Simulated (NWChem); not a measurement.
Species: C$_{2}$H$_{2}$BFO$_{2}$; SMILES FB1OC=CO1

Computed with NWChem. Pople sets run with spherical d functions. STO-3G and 3-21G are far too small for this property and stand as cheap habits. Structure relaxed at the PBE0/def2-SVP level. Field at 589 nm.

Order these runs by computing time, cheapest first, and give rough ratios: B3LYP/STO-3G; B3LYP/def2-SVPD; B3LYP/6-31G*.

B3LYP/STO-3G (1), B3LYP/6-31G* (6), B3LYP/def2-SVPD (20). Ratios are rough, from one shared machine; the cheapest took very roughly 12 core-seconds. What differs between the cheapest and the dearest: isotropic polarisability (bohr³) 19.2 → 41.0; anisotropy (bohr³) 22.0 → 17.6.
